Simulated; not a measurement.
`CCC(Cl)CC(Cl)CC(Cl)CC(Cl)CC(Cl)CC(Cl)CC(C)Cl` with charge -1. The state is a doublet with charge -1. Geometry PBE-D4/def2-SVP, that of the neutral singlet.

Cartesian coordinates in Å:
```
C -5.4737 0.0745 -3.9020
C -4.8404 1.1302 -2.9977
C -5.2625 1.0279 -1.5343
Cl -4.7256 -0.6060 -0.8538
C -4.8658 2.1788 -0.6019
C -3.4136 2.6464 -0.4513
Cl -2.8275 3.4979 -1.9603
C -2.3639 1.6113 -0.0472
C -2.6305 0.9460 1.3023
Cl -2.7187 2.2077 2.6250
C -1.6476 -0.1792 1.6469
C -0.1704 -0.0094 1.2866
Cl 0.5179 1.4752 2.0983
C 0.6248 -1.2734 1.6296
C 2.0354 -1.3681 1.0307
Cl 2.4215 -3.1506 0.8101
C 3.1257 -0.6865 1.8542
C 4.4583 -0.3903 1.1631
Cl 4.1466 0.6685 -0.3069
C 5.3164 -1.5837 0.7539
C 6.7149 -1.2241 0.2618
C 7.5168 -2.4301 -0.2022
Cl 7.6378 -0.3710 1.5990
H -6.5824 0.1257 -3.8710
H -5.1762 -0.9462 -3.5893
H -5.1599 0.2157 -4.9551
H -3.7343 1.1006 -3.0700
H -5.1254 2.1501 -3.3373
H -6.3679 0.9450 -1.4846
H -5.2355 1.9413 0.4192
H -5.4582 3.0605 -0.9295
H -3.4134 3.4443 0.3166
H -1.3796 2.1205 -0.0159
H -2.3078 0.8099 -0.8139
H -3.6410 0.4973 1.3037
H -1.7471 -0.4290 2.7233
H -2.0000 -1.0714 1.0812
H -0.0650 0.2026 0.2031
H 0.0385 -2.1209 1.2184
H 0.6569 -1.4188 2.7303
H 2.0378 -0.9523 0.0020
H 2.7055 0.2823 2.1932
H 3.3253 -1.2871 2.7691
H 5.0604 0.2554 1.8339
H 5.4011 -2.2642 1.6296
H 4.8044 -2.1638 -0.0423
H 6.6373 -0.4657 -0.5433
H 7.6231 -3.1740 0.6137
H 8.5289 -2.1306 -0.5353
H 6.9984 -2.9193 -1.0540
```

Single mean-field runs in def2-TZVP are fitted with def2-universal-jkfit. At PBE-D4/def2-TZVP, r2SCANh-D4/def2-TZVP, PBE0-D4/def2-TZVP the highest occupied level of the charge -1 doublet lies above zero (up to 2.30 eV). By energy differences it is unbound by 1.20 eV (vertical, against the charge 0 singlet, at PBE0-D4/def2-TZVP) and held by the finite basis. At PBE-D4/def2-TZVP the gap within one spin of the charge -1 doublet nearly closes, so an electron or hole may be smeared out by delocalisation error.

Q: Estimate the α-spin orbital energies around the gap (eV) with PBE-D4/def2-TZVP, r2SCANh-D4/def2-TZVP, PBE0-D4/def2-TZVP.

A: 
```
orbital  PBE-D4/def2-TZVP  r2SCANh-D4/def2-TZVP  PBE0-D4/def2-TZVP
 HOMO−5             -4.11                 -4.87              -5.35
 HOMO−4             -4.05                 -4.77              -5.25
 HOMO−3             -3.93                 -4.72              -5.22
 HOMO−2             -3.86                 -4.58              -5.07
 HOMO−1             -3.62                 -4.40              -4.89
   HOMO              2.08                  2.27               2.30
   LUMO              2.08                  2.46               2.77
 LUMO+1              2.11                  2.56               2.93
 LUMO+2              2.14                  2.66               3.09
 LUMO+3              2.17                  2.69               3.13
 LUMO+4              2.21                  2.79               3.30
 LUMO+5              2.32                  2.89               3.38
 β HOMO             -3.59                 -4.35              -4.85
 β LUMO              2.22                  2.77               3.02
```

Wall time of the runs with 50 atoms in the input: PBE-D4/def2-TZVP single point, 18 s; PBE0-D4/def2-TZVP single point, 31 s; r2SCANh-D4/def2-TZVP single point, 34 s. They ran on one NVIDIA H100 GPU, with 2 threads of AMD EPYC 7R13. Launch command: `dft run in.yaml --threads 2 --pin off --events-out ev --progress --plain --max-ram 32768MiB --backend cuda --devices 0, --max-vram 18GiB`. Each time covers all that its run computed. The hosts and some GPUs were shared, and the program was a development build.
